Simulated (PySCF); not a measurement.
Gas-phase XPS of `C[BH2-]C#N`, computed

Compound: C2H5BN (charge -1).
Bonds: C1–B2, B2–C3, C3–N4 (triple). Hydrogens: H5, H6, H7 on C1; H8, H9 on B2.

Theory: PySCF 2.14.0, delta-SCF UKS SCAN, pcX-2 on the ionised atom, pcseg-1 elsewhere, spin-free X2C. Vertical ΔSCF values, vacuum level as zero.

Q: List the computed XPS lines with their assignment.

A: 
| atom(s) | environment | level | binding energy (eV) | above the level's lowest (eV) | count |
| --- | --- | --- | --- | --- | --- |
| C1 | sp3 carbon bound to boron | C 1s | 285.03 | 0.00 | 1 |
| B2 | four-coordinate boron | B 1s | 188.89 | 0.00 | 1 |
| C3 | cyano carbon | C 1s | 285.88 | +0.85 | 1 |
| N4 | cyano nitrogen | N 1s | 398.90 | 0.00 | 1 |

Lowest listed C 1s: C1, bonded to 3 H and B. Highest, 0.85 eV above it: C3, bonded to N (triple bond) and B. Summing the Pauling electronegativity differences to the bonded atoms, each weighted by its formal bond order, gives -1.56 for the lowest site and +0.96 for the highest.

Q: Which photon energy gives electrons from B 1s of B2 a kinetic energy of 20 eV, and what is their de Broglie wavelength?

A: hν = 188.89 + 20 = 208.89 eV, recoil neglected; λ = 12.264 Å/√(E/eV) = 2.74 Å.

Q: Give the binding energy of B 1s of B2 in hartree and in kJ/mol.

A: 188.89 eV = 6.9416 Eh = 18225 kJ/mol.

The species carries charge -1, so core ionisation leaves a neutral species. The basis sets have no added diffuse functions. Isolated species at its PBE0-D3(BJ)/def2-SVP geometry, gas phase. The geometry's basis has no diffuse functions, a weakness for an anion.

The run took 11 s of wall time on Arm Neoverse V2, one thread (shared host).
